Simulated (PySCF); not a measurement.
A survey of 29Si NMR shifts

Theory: NMR shieldings at PBE0/pcSseg-1/GIAO, GFN2-xTB geometry, in PySCF 2.14.0 with density-fitted response routines (single conformer, non-relativistic, one averaged value for each set of equivalent atoms, in vacuum).

Shieldings were converted by a linear fit to measured shifts: 29Si (scatter 8.9 ppm rms, 25.8 ppm with the 6 outliers that the fit left out vs TMS, solution or neat liquid). A few per cent of atoms miss by over 2 rms, more outside the fitted compound classes.

Q: Give the 29Si shifts of `CC/C(=C/[SiH3])[Si@H](C)O`, `[SiH3][C@@H]1C=CO[SiH2]1`, `FC(F)(F)C[SiH2]N[SiH3]`, `CC[Si@@H]1CO[C@@H]([SiH3])C1`, `FC(F)(F)CN([SiH3])[SiH3]`, `C[SiH2]CC(=O)CC[SiH3]`.

A: 
```json
{"compound": "[CH3:1][CH2:2]/[C:3](=[CH:4]/[SiH3:5])[Si@H:6]([CH3:7])[OH:8]", "environment": "Si6: silicon bonded to 2 C, O, H", "δ (ppm)": "-14.8"}
{"compound": "[CH3:1][CH2:2]/[C:3](=[CH:4]/[SiH3:5])[Si@H:6]([CH3:7])[OH:8]", "environment": "Si5: silicon bonded to C, 3 H", "δ (ppm)": "-75.7"}
{"compound": "[SiH3:1][C@@H:2]1[CH:3]=[CH:4][O:5][SiH2:6]1", "environment": "Si6: silicon bonded to C, O, 2 H, in a 5-membered ring", "δ (ppm)": "-3.9"}
{"compound": "[SiH3:1][C@@H:2]1[CH:3]=[CH:4][O:5][SiH2:6]1", "environment": "Si1: silicon bonded to C, 3 H", "δ (ppm)": "-64.4"}
{"compound": "[F:1][C:2]([F:3])([F:4])[CH2:5][SiH2:6][NH:7][SiH3:8]", "environment": "Si6: silicon bonded to C, N, 2 H", "δ (ppm)": "-33.7"}
{"compound": "[F:1][C:2]([F:3])([F:4])[CH2:5][SiH2:6][NH:7][SiH3:8]", "environment": "Si8: silicon bonded to N, 3 H", "δ (ppm)": "-52.0"}
{"compound": "[CH3:1][CH2:2][Si@@H:3]1[CH2:4][O:5][C@@H:6]([SiH3:7])[CH2:8]1", "environment": "Si3: silicon bonded to 3 C, H, in a 5-membered ring", "δ (ppm)": "-7.9"}
{"compound": "[CH3:1][CH2:2][Si@@H:3]1[CH2:4][O:5][C@@H:6]([SiH3:7])[CH2:8]1", "environment": "Si7: silicon bonded to C, 3 H", "δ (ppm)": "-61.8"}
{"compound": "FC(F)(F)CN([SiH3])[SiH3]", "environment": "silicon bonded to N, 3 H (×2)", "δ (ppm)": "-38.2"}
{"compound": "[CH3:1][SiH2:2][CH2:3][C:4](=[O:5])[CH2:6][CH2:7][SiH3:8]", "environment": "Si2: silicon bonded to 2 C, 2 H", "δ (ppm)": "-40.3"}
{"compound": "[CH3:1][SiH2:2][CH2:3][C:4](=[O:5])[CH2:6][CH2:7][SiH3:8]", "environment": "Si8: silicon bonded to C, 3 H", "δ (ppm)": "-65.5"}
```

Run times: 6 timed runs behind this (PBE0/pcSseg-1 NMR shielding; inputs of 14 to 22 atoms) took 22 s to 4.2 min of wall time each (median 48 s), on one thread of various Arm Neoverse and Intel Xeon processors. The hosts were shared with other jobs, which can slow a run.
